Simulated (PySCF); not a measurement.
# From a computed spectrum to the compound

A species of 5 atoms with charge 0 has these harmonic modes (PBE0, small Gaussian bases with core potentials, PySCF 2.14.0):

```tsv
cm⁻¹	km/mol	symmetry
37	17.1	a1
100	8.8	b1
106	5.2	b2
107	0.0	a2
144	2.1	a1
278	114.9	b2
284	38.8	a1
2265	9.7	a1
2265	33.7	b2
```

**Question.** Which species is it, and in which structure?

**Answer.** Ra(CN)2 (singlet):
```xyz
5

Ra    0.0000    0.0000   -0.3052
C     2.3546    0.0000    1.0805
N     3.4303    0.0000    1.5370
C    -2.3546    0.0000    1.0805
N    -3.4303    0.0000    1.5370
```
Ideal gas at 298.15 K and 1 bar: S = 382.8 J/(mol K), Cp = 88.3 J/(mol K), H − H(0 K) = 22.0 kJ/mol (rigid rotor, harmonic modes, spin degeneracy alone; the modes under 60 cm⁻¹ make these uncertain). 
 Other answers can fit too; this one was computed.

Run time: the PySCF run behind this (5 atoms in its input) took 28 s of wall time on 2 threads of Arm Neoverse V1. The host was shared, so the time is rough.
